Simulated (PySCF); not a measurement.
ITl, singlet, at a GFN2-xTB geometry (such geometries of metal compounds can be far from the true shape) (core potentials on I, Tl).

PySCF was given this input:
```python
from pyscf import gto, scf, dft

mol = gto.Mole()
mol.atom = '''
    Tl   -0.000000   -0.000000   -1.116443
    I     0.000000    0.000000    1.706261
'''
mol.basis = 'def2-svp'
mol.ecp = {'I': 'def2-svp', 'Tl': 'def2-svp'}
mol.charge = 0
mol.spin = 0
mol.verbose = 5
mol.build()

mf = dft.RKS(mol)
mf.xc = 'tpss'
mf.kernel()
```

**Question.** What does this run give for the total energy, nuclear repulsion energy, number of basis functions, HOMO-LUMO gap, HOMO energy?

**Answer.** 
* **total energy**: -470.139986 Ha
* **nuclear repulsion energy**: 98.4227 Eh
* **number of basis functions**: 52
* **HOMO-LUMO gap**: 3.55 eV
* **HOMO energy**: -5.93 eV
